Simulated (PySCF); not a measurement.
These are PBE-D3(BJ)/def2-TZVPD // PBE0-D3(BJ)/def2-TZVPD run with PySCF values and carry that method's errors. Isolated molecules, 0 K electronic values unless said otherwise. 

Reference species (SMILES): `C#C[B-][SiH3]` (lower triplet) (charge -1, multiplicity 3).

The highest occupied spin orbital comes out as 1.18 eV.

Changed species: `N#C[B-][SiH3]` (lower triplet) (X = cyano, multiplicity 3; the reference has X = ethynyl, multiplicity 3).

Q: Predict the effect on the highest occupied spin orbital.

A: the highest occupied spin orbital falls by 0.57 eV, to 0.61 eV. In both anions this level lies above zero, as is common for anions with PBE (self-interaction error): the electron is formally unbound at this level and is held by the finite basis, so the values depend on the basis and are not detachment energies.
